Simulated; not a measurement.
Two isomers of CH4BNO: A = `NB1CO1`, B = `BN=CO`.

Gas-phase electronic energies from the program, PBE0-D4/def2-TZVP geometries. CCSD(T)/CBS adds triple-zeta CCSD(T) − MP2 to the extrapolated MP2 energy (def2 sets, frozen cores). DFT in def2-TZVPP. B3LYP here is the variant with VWN-RPA as its local correlation; programs differ in this. Each species was taken in one conformer, which may not be the lowest.

A:

Z-matrix (Å, degrees):
```
C
B 1 1.506
O 1 1.496 2 53.4
H 1 1.087 2 122.5 3 -95.6
H 1 1.087 2 122.5 3 95.6
N 2 1.383 1 158.1 3 -180.0
H 6 1.005 2 122.6 1 180.0
H 6 1.003 2 122.7 1 -0.0
```

B:

```xyz
8

B     0.340   -1.269   -0.819
N    -0.006   -0.282    0.054
C    -0.329    0.586    0.874
O    -0.310    1.912    0.652
H    -0.498   -1.732   -1.540
H     1.477   -1.646   -0.855
H    -0.670    0.370    1.886
H    -0.003    2.060   -0.252
```

Task: Which is lower in electronic energy at CCSD(T)/CBS, and by how much? (Best estimate.)

Result: Computed: A, by 22.6 kcal/mol.

Task: Give E(B) − E(A) in kcal/mol with B2PLYP, CCSD(T)/def2-SVP, LDA (SPW92), HF/def2-TZVPP, MP2/def2-TZVPP, B3LYP, CCSD/def2-TZVPP. (An estimate is asked.)

Result: the program gave: B2PLYP 20.4, CCSD(T)/def2-SVP 19.1, LDA (SPW92) 21.4, HF/def2-TZVPP 18.4, MP2/def2-TZVPP 23.7, B3LYP 18.7, CCSD/def2-TZVPP 22.3. None reverses the order clearly.

Task: Does the order hold for the free energy at 298.15 K (harmonic terms from PBE0-D4)? (Best estimate.)

Result: The calculation gave: Yes: G(B) − G(A) = +19.7 kcal/mol, for one conformer each.

Largest T1 diagnostic: 0.015.

From BLYP to BHLYP (50 % exact exchange), in def2-TZVPP and without D4, E(B) − E(A) moves by +4.0 kcal/mol. At CCSD(T), def2-SVP lies −3.5 kcal/mol from the extrapolated value and def2-TZVPP −0.8 kcal/mol.

Wall-clock times of runs on species here (8 atoms): CCSD(T)/def2-SVP single point (2 runs), 1.9 to 3.4 s each; PBE0-D4/def2-TZVPP single point (2 runs), 2 to 3.5 s each; PBE0-D4/def2-TZVP relaxation (2 runs), 17 to 36 s each; CCSD(T)/def2-TZVPP single point (2 runs), 38 to 69 s each; PBE0-D4/def2-TZVP vibrational analysis (2 runs), 77 s to 2 min each. They ran on 2 threads of Arm Neoverse N1 or Arm Neoverse V1. The hosts were shared, so the times are rough. The program was a development build.
